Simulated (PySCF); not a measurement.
Finite-field polarisability of Ge (germanium, neutral)

[Ar] 3d10 4s2 4p2, high-spin 3P determinant. Calculation: PySCF 2.14, in aug-cc-pwCVDZ-PP with ECP10MDF; scalar relativity through the core potential. Frozen: 3s2 3p6 3d10. Energy changes in a uniform field (μhartree):

```
axis  F (au)        HF       MP2      CCSD   CCSD(T)
   x  0.0025  -100.981   -98.739   -97.390   -97.531
   x   0.005  -403.947  -394.980  -389.591  -390.156
   y  0.0021   -97.229   -95.898   -95.129   -95.361
   y  0.0042  -389.306  -383.985  -380.917  -381.846
```

By symmetry the remaining axis equals y.

**Question.** Derive α along x at CCSD(T) from the two fields.

**Answer.** With ΔE = −αF²/2 − γF⁴/24, α = −(16 ΔE(F) − ΔE(2F))/(6F²) = 31.21 bohr³.

**Question.** And the mean polarisability at each level?

**Answer.** The components xx, yy, zz at CCSD(T) are 31.21, 43.23, 43.23, the third axis being equal by symmetry to one of the two computed. Means: HF 40.16, MP2 39.52, CCSD 39.14, CCSD(T) 39.22 bohr³. Reference: 40 ± 1 bohr³ (recommended; Schwerdtfeger and Nagle, table of static dipole polarizabilities (2023 update)).

A double-zeta set is small for polarisabilities.
